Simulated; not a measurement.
Species: Es V. Configuration: [Hg] 5f9 6p4 6f2 (not the ground configuration). All-electron calculation, Dirac Kohn-Sham, LDA (Slater exchange, Perdew-Wang correlation), spin-unpolarised, spherical densities, finite nucleus; open shells are shared between the two j in proportion to 2j + 1; Fermi nuclear charge, rms radius 5.85 fm (estimated from 0.836 A^(1/3) + 0.57 fm). Program: a radial shooting solver on a logarithmic mesh with Libxc functionals.

Radial electron density D(r) = 4 pi r^2 rho(r):

```
   r/bohr * D(r) (the largest magnitude, 195, reaches the edge; | marks zero)
 0.001317 |            *
 0.001533 |               *
 0.001799 |                  *
 0.002112 |                     *
 0.002478 |                         *
 0.002885 |                            *
 0.003385 |                                *
 0.003973 |                                    *
 0.004662 |                                       *
 0.005427 |                                          *
 0.006369 |                                            *
 0.007474 |                                            *
 0.008771 |                                            *
  0.01021 |                                           *
  0.01198 |                                         *
  0.01406 |                                       *
   0.0165 |                                      *
  0.01936 |                                        *
  0.02254 |                                           *
  0.02645 |                                               *
  0.03104 |                                                    *
  0.03643 |                                                      *
  0.04241 |                                                     *
  0.04977 |                                                 *
  0.05841 |                                             *
  0.06854 |                                            *
  0.07979 |                                               *
  0.09364 |                                                    *
   0.1099 |                                                     *
    0.129 |                                                 *
   0.1501 |                                        *
   0.1762 |                                   *
   0.2067 |                                   *
   0.2426 |                                       *
   0.2824 |                                      *
   0.3314 |                               *
   0.3889 |                     *
   0.4564 |               *
   0.5356 |             *
   0.6236 |             *
   0.7317 |           *
   0.8587 |        *
    1.008 |      *
    1.173 |    *
    1.377 |  *
    1.616 | *
    1.896 |*
    2.207 |*
     2.59 *
    3.039 *
    3.567 *
    4.152 *
    4.873 *
    5.718 *
     6.71 *
    7.812 *
    9.168 *
```

D(r) has 4 maxima, at r = 0.00766, 0.0379, 0.106, 0.259 bohr, and minima at 0.0162, 0.0664, 0.186 bohr, inside which lie 2.11, 10.79, 30.25 electrons.

The run behind this took 0.24 s of wall time on one thread (processor not recorded).
